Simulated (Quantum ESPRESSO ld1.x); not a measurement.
The numbers below are computed, except where a source is named.
All-electron atom: Cm2+ in [Rn] 5f7 6f1 (not the ground configuration).

Code: ld1.x of Quantum ESPRESSO 7.5. Model: Dirac Kohn-Sham, PBE, spin-unpolarised, spherical densities, point nucleus; open shells are shared between the two j in proportion to 2j + 1.

Energy parts (Ry):
| part | energy |
|---|---|
| total | -62730.50 |
| kinetic | 79006.01 |
| electron-nucleus | -163789.07 |
| Hartree | 23088.60 |
| exchange-correlation | -1036.04 |

Orbitals (lengths in bohr, moments of r in powers of bohr; <r^-3> diverges for s and p1/2; r(max) is where P^2 peaks):
orbital      occ.  eigenvalue (Ry)      <r>  r(max)  <r^-3>
1s1/2           2         -9456.46  0.01278  0.0075       -
2s1/2           2         -1796.38  0.05281   0.045       -
2p1/2           2         -1733.81  0.04253   0.033       -
2p3/2           4         -1385.08  0.05334   0.042   41290
3s1/2           2         -460.814   0.1378   0.128       -
3p1/2           2         -432.518   0.1292   0.119       -
3p3/2           4         -351.254   0.1486   0.137   10440
3d3/2           4         -307.511   0.1278   0.106    1865
3d5/2           6         -291.455   0.1334   0.110    1399
4s1/2           2         -121.530   0.2984   0.286       -
4p1/2           2         -108.649   0.2961   0.281       -
4p3/2           4         -87.0076   0.3337   0.317    2820
4d3/2           4         -66.8321   0.3287   0.305   477.4
4d5/2           6         -62.9164   0.3397   0.315   347.8
4f5/2           6         -36.3530   0.3250   0.264   88.18
4f7/2           8         -35.2959   0.3303   0.268   82.05
5s1/2           2         -28.7441   0.6136   0.587       -
5p1/2           2         -23.5909   0.6352   0.602       -
5p3/2           4         -18.2041   0.7149   0.673   698.6
5d3/2           4         -10.7088   0.7897   0.717   99.89
5d5/2           6         -9.90524   0.8173   0.741   71.57
5f5/2           3         -1.91807    1.189   0.912   9.188
5f7/2           4         -1.81360    1.221   0.926   8.309
6s1/2           2         -5.47830    1.343    1.24       -
6p1/2           2         -3.94800    1.489    1.34       -
6p3/2           4         -3.05320    1.720    1.53   110.6
6f5/2    0.428571         -0.45725    5.853    5.34  0.2063
6f7/2    0.571429         -0.45487    5.896    5.39  0.2036

The highest occupied level is 6f7/2 at -6.189 eV. Summed over all electrons, <r^2> = 88.98 bohr^2, which gives a Langevin (diamagnetic) susceptibility term of -70.5 x 10^-6 cm^3/mol.

Run time: the run behind this needed 1.1 s of wall time on one thread (processor not recorded).
